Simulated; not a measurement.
Reactions of `C[O][AlH][BH]S`.

Calculated with an electronic-structure code (gas phase, PBE0-D4/def2-TZVP geometries, no zero-point term in ΔE). CCSD(T)/CBS is the MP2 limit (def2-TZVPP, def2-QZVPP) plus CCSD(T) − MP2 in def2-TZVPP, frozen cores. This one scheme is used for every species. DFT in def2-TZVPP. For Br, Se outer-core shells are correlated without core-valence functions, which leaves a few kJ/mol of doubt a bond. Scalar relativity is left out up to krypton. One conformer a species, not always the lowest.

| reaction | PBE0-D4 (kcal/mol) | HF/CBS(def2) (kcal/mol) | MP2/CBS(def2) (kcal/mol) | CCSD(T)/CBS(def2) (kcal/mol) |
| --- | --- | --- | --- | --- |
| `C[O][AlH][BH]S` + H₂ → `[BH2][AlH][O]C` + H₂S | 23.9 | 12.6 | 24.5 | 22.5 |
| `C[O][AlH][BH]S` + H–F → `C[O][AlH][F]` + `BS` | -47.6 | -58.3 | -52.3 | -50.5 |
| `C[O][AlH][BH]S` + `CO[SiH](C)Cl` → `[CH3][AlH][BH]S` + `CO[SiH](Cl)OC` | 9.1 | 7.1 | 9.5 | 9.1 |
| `C[O][AlH][BH]S` + CH₃OH → `C[O][AlH][O]C` + `BS` | -34.8 | -42.9 | -39.4 | -37.4 |
| `C[O][AlH][BH]S` + ethanol → `CCOBS` + `C[O][AlH2]` | -33.3 | -40.0 | -36.5 | -34.8 |
| `C[O][AlH][BH]S` + HBr → `C[O][AlH][Br]` + `BS` | -44.5 | -52.1 | -49.0 | -46.4 |
| `C[O][AlH][BH]S` + `O[SiH2]C[SiH2]S` → `C[O][AlH][SiH2]S` + `O[SiH2]CBS` | -10.5 | -8.0 | -8.5 | -8.5 |
| `C[O][AlH][BH]S` + CH₄ → `[CH3][AlH][BH]S` + CH₃OH | 33.6 | 36.5 | 36.1 | 35.2 |
| `C[O][AlH][BH]S` + `[SiH3]C[SeH]` → `[SiH3]CBS` + `C[O][AlH][SeH]` | -50.5 | -53.0 | -53.0 | -50.6 |
| `C[O][AlH][BH]S` + `CSCF` → `C[O][AlH][CH2]F` + `CSBS` | -25.5 | -26.4 | -27.9 | -25.9 |

Largest T1 diagnostic: 0.015, for `C[O][AlH][BH]S`.

Wall-clock times of runs on species here (2 to 13 atoms): PBE0-D4/def2-TZVPP single point (27 runs), 0.05 to 14 s each on 2 to 4 threads, plus one NVIDIA H100 GPU for one of the runs; PBE0-D4/def2-TZVP vibrational analysis (20 runs), 0.15 s to 3.9 min each on 2 to 4 threads. They ran on various AMD EPYC, Arm Neoverse and Intel Xeon processors (where recorded). Some hosts and some GPUs were shared, so the times are rough. The program was a development build.
